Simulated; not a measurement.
Reactions of `F[CH2][AlH][GeH3]`.

Program: an electronic-structure code. Geometries: PBE0-D4/def2-TZVP. ΔE: electronic, gas phase. CBS: MP2 limit from def2 TZ/QZ plus the TZ coupled-cluster correction, frozen cores. This one scheme is used for every species. Double bonds are as drawn, so ΔE can hold a change between cis and trans. DFT in def2-TZVPP. For Ge outer-core shells are correlated without core-valence functions, which leaves a few kJ/mol of doubt a bond. Scalar relativity is left out up to krypton. Each species was taken in one conformer, which may not be the lowest.

| reaction | CCSD(T)/CBS(def2) (kJ/mol) |
| --- | --- |
| `F[CH2][AlH][GeH3]` + `CNBO` → `CNBOCF` + `[AlH2][GeH3]` | 32 |
| `F[CH2][AlH][GeH3]` + `CC(O)=S` → `CC(=S)[O][GeH3]` + `F[CH2][AlH2]` | ? |
| `F[CH2][AlH][GeH3]` + `NBO` → `[OH][AlH][CH2]F` + `N[BH][GeH3]` | ? |
| `F[CH2][AlH][GeH3]` + `F/C=C(\F)C(F)F` → `[F][AlH][GeH3]` + `FC/C=C(/F)C(F)F` | ? |
| `F[CH2][AlH][GeH3]` + `C[SiH2][SiH2]O` → `[CH3][AlH][CH2]F` + `O[SiH2][SiH2][GeH3]` | 0 |
| `F[CH2][AlH][GeH3]` + H–F → `[F][GeH3]` + `F[CH2][AlH2]` | -14 |
| `F[CH2][AlH][GeH3]` + H–F → `F[CH2][AlH][F]` + GeH₄ | -155 |
| `F[CH2][AlH][GeH3]` + `CB(O)O` → `[CH3][AlH][GeH3]` + `OB(O)CF` | -10 |
| `F[CH2][AlH][GeH3]` + `F[SiH3]` → `F[SiH2][AlH][GeH3]` + `CF` | -16 |
| `F[CH2][AlH][GeH3]` + `C[S][GeH3]` → `[GeH3][S][GeH3]` + `[CH3][AlH][CH2]F` | -75 |

Q: Fill in the missing values. (Best estimate.)

A: the program gave: `F[CH2][AlH][GeH3]` + `CC(O)=S` → `CC(=S)[O][GeH3]` + `F[CH2][AlH2]`: +36.2 kJ/mol; `F[CH2][AlH][GeH3]` + `NBO` → `[OH][AlH][CH2]F` + `N[BH][GeH3]`: +3.4 kJ/mol; `F[CH2][AlH][GeH3]` + `F/C=C(\F)C(F)F` → `[F][AlH][GeH3]` + `FC/C=C(/F)C(F)F`: -279.6 kJ/mol.

Largest T1 diagnostic: 0.017, for `CC(O)=S`.

Wall times of runs on species here (2 to 13 atoms): PBE0-D4/def2-TZVPP single point (28 runs), 0.15 to 17 s each; PBE0-D4/def2-TZVP vibrational analysis (24 runs), 1.2 s to 4.2 min each. They ran on 2 to 8 threads of various AMD EPYC, Arm Neoverse and Intel Xeon processors (where recorded). Some hosts were shared, so the times are rough. The program was a development build.
